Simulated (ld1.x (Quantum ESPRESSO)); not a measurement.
# U TM semilocal: all-electron and pseudo phase curves

| Property | Result |
| --- | --- |
| Element | uranium |
| Generator | ld1.x (Quantum ESPRESSO) 7.5 |
| Type | norm-conserving Troullier–Martins (semilocal form) |
| Functional | LDA (PZ) |
| Relativity | scalar-relativistic |
| Frozen core | [Xe] 4f14 5d10 |
| Valence charge | 14 |
| Reference configuration | 5f2 6s2 6p6 6d2 7s2 7p0 |
| Partial waves | 6p (bound): rc 3.15 bohr; 6d (bound): rc 3.55 bohr; 5f (bound): rc 1.70 bohr; 6s (bound): rc 1.35 bohr |
| Local potential | the s channel |
| Core correction | none |

Occupied shells without a wave of their own: 7s. They enter only through the test configuration that unscreens the potential.

The phase is arctan(r·u′/u) with u = r·R(r), unwrapped; energies in Ry, scanned from -6 to 5 Ry. A pole is an energy at which the radial function vanishes at the test radius. The pseudo phase is shifted by a multiple of π to meet the all-electron one at the reference energy, and phase errors are pseudo minus all-electron; the curves can meet again beyond the range given. Levels narrower than the energy grid can be missing from the lists of poles.

**Question.** For each channel, where are the poles, and over which energies does the pseudopotential scatter like the atom?

**Answer.**

```
channel  radius (bohr)  reference energy (Ry)  poles, all-electron      poles, pseudo  unbroken range about the reference energy with phases within 0.05 rad  phase error 1 Ry above the reference energy (rad)
      s           3.85                  -3.74          -3.73, 0.59  -3.73, 0.54, 4.66                                                             below -0.5                                             -0.000
      p           3.85                  -1.87          -1.84, 1.66        -1.84, 1.22                                                             below -0.4                                             -0.010
      d           3.85                  -0.24           0.09, 3.40         0.09, 3.19                                                              below 1.2                                             -0.008
      f           3.85                  -0.48          -0.46, 2.14        -0.46, 2.16                                                              below 3.4                                             +0.003
```

Phases in the d channel:

```csv
E (Ry),all-electron,pseudo
-6.00,1.463,1.463
-5.48,1.458,1.458
-4.96,1.452,1.452
-4.44,1.445,1.445
-3.92,1.436,1.436
-3.40,1.425,1.425
-2.88,1.412,1.412
-2.36,1.393,1.393
-1.84,1.365,1.365
-1.32,1.315,1.315
-0.80,1.184,1.183
-0.28,-0.697,-0.697
0.24,-1.648,-1.650
0.76,-1.844,-1.852
1.28,-2.343,-2.433
1.80,-4.137,-4.230
2.32,-4.532,-4.562
2.84,-4.646,-4.668
3.36,-4.709,-4.732
3.88,-4.759,-4.790
4.40,-4.814,-4.875
4.92,-4.903,-5.116
```

Cost: the run behind this needed 8.1 s of wall time on one thread (processor not recorded).
